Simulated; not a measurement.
U7+, configuration [Hg] 6p5 (the NIST ground configuration).

Calculated with a radial shooting solver on a logarithmic mesh with Libxc functionals: scalar-relativistic Kohn-Sham, r2SCAN, spin-polarised, spherical densities, finite nucleus; open shells are filled with parallel spins first (spin-orbit coupling, left out, can overturn this in heavy ions); meta-GGA in the generalised Kohn-Sham scheme; Fermi nuclear charge, rms radius 5.8571 fm.

Energy parts (hartree):
part                       energy
total                 -27954.7324
kinetic                32834.8044
electron-nucleus      -70436.1417
Hartree                10115.3771
exchange-correlation    -468.7722

Orbitals (lengths in bohr, moments of r in powers of bohr; r(max) is where P^2 peaks):
| orbital | occ. | eigenvalue (hartree) | <r^2> | <r> | <1/r> | r(max) |
|---|---|---|---|---|---|---|
| 1s up | 1 | -4268.174 | 0.0002620 | 0.01366 | 122.6 | 0.008129 |
| 1s down | 1 | -4268.171 | 0.0002620 | 0.01366 | 122.6 | 0.008129 |
| 2s up | 1 | -802.2112 | 0.003912 | 0.05732 | 28.91 | 0.04830 |
| 2s down | 1 | -802.2105 | 0.003912 | 0.05732 | 28.91 | 0.04830 |
| 2p up | 3 | -667.3965 | 0.003497 | 0.05340 | 24.15 | 0.04127 |
| 2p down | 3 | -667.3946 | 0.003497 | 0.05340 | 24.15 | 0.04127 |
| 3s up | 1 | -205.6824 | 0.02502 | 0.1478 | 10.67 | 0.1366 |
| 3s down | 1 | -205.6813 | 0.02502 | 0.1478 | 10.67 | 0.1366 |
| 3p up | 3 | -168.1152 | 0.02684 | 0.1520 | 9.328 | 0.1394 |
| 3p down | 3 | -168.1137 | 0.02684 | 0.1520 | 9.328 | 0.1394 |
| 3d up | 5 | -135.3420 | 0.02238 | 0.1384 | 8.645 | 0.1141 |
| 3d down | 5 | -135.3405 | 0.02238 | 0.1384 | 8.645 | 0.1141 |
| 4s up | 1 | -55.27801 | 0.1156 | 0.3201 | 4.650 | 0.3044 |
| 4s down | 1 | -55.27519 | 0.1156 | 0.3201 | 4.650 | 0.3044 |
| 4p up | 3 | -42.95628 | 0.1347 | 0.3445 | 4.099 | 0.3250 |
| 4p down | 3 | -42.95351 | 0.1347 | 0.3445 | 4.099 | 0.3250 |
| 4d up | 5 | -30.45983 | 0.1472 | 0.3577 | 3.700 | 0.3282 |
| 4d down | 5 | -30.45668 | 0.1472 | 0.3577 | 3.700 | 0.3283 |
| 4f up | 7 | -17.24128 | 0.1470 | 0.3544 | 3.354 | 0.2860 |
| 4f down | 7 | -17.23791 | 0.1470 | 0.3544 | 3.354 | 0.2860 |
| 5s up | 1 | -14.92482 | 0.4963 | 0.6667 | 2.093 | 0.6334 |
| 5s down | 1 | -14.91771 | 0.4966 | 0.6669 | 2.092 | 0.6335 |
| 5p up | 3 | -11.09783 | 0.6255 | 0.7471 | 1.817 | 0.7017 |
| 5p down | 3 | -11.09303 | 0.6254 | 0.7471 | 1.816 | 0.7019 |
| 5d up | 5 | -6.98881 | 0.8534 | 0.8681 | 1.523 | 0.7902 |
| 5d down | 5 | -6.98181 | 0.8504 | 0.8668 | 1.525 | 0.7902 |
| 6s up | 1 | -4.78805 | 2.135 | 1.387 | 0.9554 | 1.313 |
| 6s down | 1 | -4.74468 | 2.128 | 1.384 | 0.9594 | 1.310 |
| 6p up | 3 | -3.69753 | 2.834 | 1.598 | 0.8152 | 1.510 |
| 6p down | 2 | -3.64901 | 2.839 | 1.599 | 0.8154 | 1.509 |
| 5f up | 0 | -3.16850 | 1.626 | 1.185 | 1.086 | 0.9943 |
| 5f down | 0 | -3.14524 | 1.608 | 1.178 | 1.093 | 0.9894 |
| 7s up | 0 | -2.10234 | 7.374 | 2.573 | 0.5190 | 2.508 |
| 7s down | 0 | -2.08522 | 7.531 | 2.602 | 0.5117 | 2.545 |

The highest occupied level is 6p down at -99.295 eV. For comparison, the ionisation energy in NIST's Atomic Spectra Database is 101 eV (theoretical). In exact Kohn-Sham theory the highest level is minus the ionisation energy, but local and semilocal functionals leave it too shallow, through self-interaction and a potential that decays too fast; potentials with the right tail come closer.

Run time: the run behind this took 0.27 s on one thread (processor not recorded).
